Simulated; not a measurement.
Values are calculated unless marked as measured or tabulated.
Fe2+, configuration [Ar] 3d6. Level of theory: non-relativistic Kohn-Sham, PBE, spin-unpolarised, spherical densities, point nucleus (a radial shooting solver on a logarithmic mesh with Libxc functionals).

Local quantities along the radius. ELF = 1/(1 + alpha^2) is the electron localisation function; alpha = (tau - tau_W)/tau_unif compares the Pauli kinetic energy density with that of the uniform gas; s = |grad rho|/(2 (3 pi^2)^(1/3) rho^(4/3)) is the reduced gradient; -r V(r) is the screened charge that the Kohn-Sham potential presents (atomic units); 4 pi r^2 rho is in e/bohr.

| r (bohr) | ELF | alpha | s | -r V(r) | 4 pi r^2 rho |
|---|---|---|---|---|---|
| 0.002526 | 1.000 | 0.01501 | 0.3848 | 25.80 | 0.8377 |
| 0.003316 | 1.000 | 0.01586 | 0.3900 | 25.73 | 1.385 |
| 0.004352 | 1.000 | 0.01706 | 0.3969 | 25.63 | 2.261 |
| 0.005667 | 1.000 | 0.01870 | 0.4059 | 25.50 | 3.581 |
| 0.007439 | 1.000 | 0.02119 | 0.4182 | 25.34 | 5.626 |
| 0.009764 | 0.999 | 0.02497 | 0.4348 | 25.12 | 8.591 |
| 0.01282 | 0.999 | 0.03100 | 0.4573 | 24.83 | 12.64 |
| 0.01682 | 0.998 | 0.04120 | 0.4881 | 24.46 | 17.70 |
| 0.02208 | 0.996 | 0.05986 | 0.5304 | 24.00 | 23.27 |
| 0.02898 | 0.991 | 0.09743 | 0.5881 | 23.41 | 28.22 |
| 0.03804 | 0.968 | 0.1819 | 0.6637 | 22.67 | 30.96 |
| 0.04954 | 0.873 | 0.3810 | 0.7448 | 21.81 | 30.38 |
| 0.06502 | 0.573 | 0.8632 | 0.7797 | 20.75 | 27.10 |
| 0.08535 | 0.299 | 1.531 | 0.6342 | 19.49 | 24.36 |
| 0.112 | 0.340 | 1.393 | 0.3676 | 18.06 | 25.98 |
| 0.147 | 0.628 | 0.7698 | 0.2988 | 16.51 | 31.61 |
| 0.193 | 0.809 | 0.4859 | 0.4173 | 14.79 | 34.69 |
| 0.2533 | 0.784 | 0.5253 | 0.6261 | 12.95 | 29.02 |
| 0.3325 | 0.397 | 1.232 | 0.8052 | 11.05 | 18.32 |
| 0.433 | 0.170 | 2.208 | 0.4758 | 9.162 | 13.04 |
| 0.5684 | 0.507 | 0.9865 | 0.2161 | 7.451 | 15.16 |
| 0.746 | 0.769 | 0.5477 | 0.3838 | 5.788 | 16.51 |
| 0.9792 | 0.741 | 0.5907 | 0.6355 | 4.409 | 12.18 |
| 1.285 | 0.512 | 0.9763 | 0.9733 | 3.463 | 6.113 |
| 1.687 | 0.193 | 2.043 | 1.457 | 2.900 | 2.271 |
| 2.214 | 0.049 | 4.397 | 2.232 | 2.599 | 0.6808 |
| 2.907 | 0.010 | 9.790 | 3.928 | 2.449 | 0.1581 |
| 3.785 | 0.001 | 27.86 | 8.490 | 2.318 | 0.02449 |
| 4.968 | 0.000 | 134.9 | 24.64 | 2.155 | 0.001728 |

On this mesh the ELF has minima near r = 0.098, 0.43 bohr, which separate the shells, and maxima near 0.22 (0.82), 0.85 (0.78).

Run time: the calculation behind this took 0.11 s on one thread of Arm Neoverse N1. The host was shared with other jobs, which can slow a run.
